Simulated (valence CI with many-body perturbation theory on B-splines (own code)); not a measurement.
# Pu⁴⁺: what each term of the Hamiltonian does

Calculated by valence CI with perturbative core correlation (CI+MBPT): four valence electrons over a frozen Dirac-Fock core [Rn], radial functions for each j: 8 s, 8 p, 9 d, 9 f, 6 g, 3 h, 2 i, with the one-electron correlation potential Σ1 (screened to all orders), the two-electron term Σ2, the three-electron term Σ3, Breit, model QED; the open f shell's mean field enters the energy denominators; selected single and double excitations, second order for the rest, scaled by the run's own slope (own B-spline code, finite nucleus).

With an open or low-lying f shell, different configurations can be misplaced against each other by up to about 5,000 cm⁻¹. No measured spectrum was set against this ion. As an estimate, terms of the open shell hold to a few per cent of their energy, and close levels can change places. Core correlation moves these levels by up to 7100 cm⁻¹, and in measured spectra 5 to 20 % of such shifts remained as error; rates that hang on mixing are uncertain with them. Among the levels kept, up to 380 cm⁻¹ of a level comes from second order outside the variational space, and about a tenth of that is noise between levels of different J, which matters for small intervals. Only levels of the ground parity were solved; by the run's estimate the other parity begins above the list, which can be wrong where configurations are misplaced.

Each rung adds one term. CI alone is the Dirac-Coulomb CI over the frozen core; QED comes last and gives the full result, which names the levels. Energies are above (5f5/2^4) J=4 on the same rung, in eV. A blank means that the level has no clear partner on that rung.

Levels are named by their leading jj configuration (3d3/2^4 stands for four electrons in 3d with j = 3/2), which in mixed levels can hold well under half, so a name can repeat and another be missing. Letters in brackets count levels of one name in rising energy.

| Level | CI alone | Σ1 | Σ2 | Σ3 | Breit | QED | Full |
| --- | --- | --- | --- | --- | --- | --- | --- |
| (5f5/2^3 5f7/2) J=5 [a] | 0.4622 | +0.0833 | +0.0954 | +0.0096 | -0.0244 | +0.0035 | 0.6296 |
| (5f5/2^2 5f7/2^2) J=6 [a] | 0.8843 | +0.1424 | +0.1580 | +0.0100 | -0.0408 | +0.0057 | 1.159 |
| (5f5/2^4) J=2 | 1.313 | +0.0435 | -0.2001 | +0.0681 | +0.0105 | +0.0001 | 1.235 |
| (5f5/2^3 5f7/2) J=1 [a] | 1.450 | +0.1118 | -0.1077 | +0.0778 | -0.0138 | +0.0036 | 1.522 |
| (5f5/2^2 5f7/2^2) J=7 [a] | 1.254 | +0.1774 | +0.1879 | -0.0002 | -0.0484 | +0.0065 | 1.578 |
| (5f5/2^3 5f7/2) J=4 [a] | 1.546 | +0.0965 | +0.0168 | +0.0065 | -0.0085 | +0.0026 | 1.660 |
| (5f5/2^3 5f7/2) J=3 [a] | 1.700 | +0.1343 | -0.0644 | +0.0702 | -0.0207 | +0.0044 | 1.824 |
| (5f5/2^3 5f7/2) J=2 [a] |  |  | -0.1921 | +0.0606 | -0.0145 | +0.0037 | 1.882 |
| (5f5/2^3 5f7/2) J=2 [b] |  |  | -0.0486 | -0.0641 | -0.0248 | +0.0052 | 1.926 |
| (5f5/2^3 5f7/2) J=8 [a] | 1.582 | +0.1970 | +0.2076 | -0.0125 | -0.0522 | +0.0068 | 1.929 |
| (5f5/2^3 5f7/2) J=3 [b] | 1.976 | +0.1349 | -0.1457 | +0.0605 | -0.0136 | +0.0037 | 2.015 |
| (5f5/2^2 5f7/2^2) J=6 [b] | 2.032 | +0.1757 | +0.2051 | -0.0469 | -0.0366 | +0.0062 | 2.335 |
| (5f5/2^3 5f7/2) J=5 [b] | 2.142 | +0.1869 | +0.0177 | +0.0463 | -0.0321 | +0.0060 | 2.367 |
| (5f5/2^2 5f7/2^2) J=4 [a] | 2.181 | +0.2171 | +0.0065 | +0.0658 | -0.0388 | +0.0072 | 2.439 |
| (5f5/2^3 5f7/2) J=7 | 2.249 | +0.1818 | +0.1461 | -0.0181 | -0.0426 | +0.0066 | 2.522 |
| (5f5/2^3 5f7/2) J=8 [b] | 2.484 | +0.1877 | +0.1102 | +0.0193 | -0.0484 | +0.0069 | 2.759 |
| (5f5/2^2 5f7/2^2) J=4 [b] | 2.587 | +0.2331 | +0.0223 | +0.0134 | -0.0398 | +0.0077 | 2.824 |
| (5f5/2^2 5f7/2^2) J=2 [a] | 2.580 | +0.2347 | +0.0899 | +0.0374 | -0.0359 | +0.0077 | 2.914 |
| (5f5/2^2 5f7/2^2) J=3 [a] | 2.620 | +0.2402 | +0.0874 | +0.0563 | -0.0388 | +0.0079 | 2.973 |
| (5f5/2^2 5f7/2^2) J=5 [a] | 2.626 | +0.2713 | +0.0686 | +0.0530 | -0.0509 | +0.0090 | 2.977 |
| (5f5/2^4) J=0 |  |  |  | +0.0897 | +0.0055 | +0.0025 | 3.032 |
| (5f5/2^2 5f7/2^2) J=1 | 2.787 | +0.2525 | +0.1415 | -0.0096 | -0.0348 | +0.0078 | 3.145 |
| (5f5/2^2 5f7/2^2) J=2 [b] | 2.891 | +0.2431 | +0.1523 | -0.0496 | -0.0299 | +0.0073 | 3.215 |
| (5f5/2^2 5f7/2^2) J=5 [b] |  |  |  | -0.0010 | -0.0449 | +0.0087 | 3.340 |
| (5f5/2^2 5f7/2^2) J=4 [c] | 3.088 | +0.2601 | +0.0305 | +0.0167 | -0.0345 | +0.0074 | 3.368 |
| (5f5/2^2 5f7/2^2) J=5 [c] |  |  |  | -0.0586 | -0.0370 | +0.0073 | 3.386 |
| (5f5/2^2 5f7/2^2) J=3 [b] | 3.053 | +0.2664 | +0.0486 | +0.0603 | -0.0362 | +0.0080 | 3.400 |
| (5f5/2^3 5f7/2) J=1 [b] | 3.435 | +0.2178 | -0.3079 | +0.0807 | -0.0177 | +0.0058 | 3.414 |
| (5f5/2^2 5f7/2^2) J=6 [c] | 3.058 | +0.2916 | +0.0603 | +0.0487 | -0.0536 | +0.0094 | 3.414 |
| (5f5/2^2 5f7/2^2) J=0 [a] |  |  |  | -0.0756 | -0.0409 | +0.0087 | 3.438 |
| (5f5/2^2 5f7/2^2) J=8 [a] | 3.182 | +0.2449 | +0.2008 | -0.0198 | -0.0566 | +0.0087 | 3.560 |

The middle columns are the shifts that each term adds.

Question: How does the ionisation energy move along the ladder, and which term matters most?

Answer: CI alone 42.564, + Σ1 45.619, + Σ2 51.068, + Σ3 51.116, + Breit 51.222, + QED 51.254 eV. The largest step is Σ2, 5.449 eV. NIST lists 49 ± 1.9 eV (theoretical).

Cost: the calculation behind this needed 11 min of wall time on one thread of Intel Xeon at 2.3 GHz. The host was shared with other jobs.
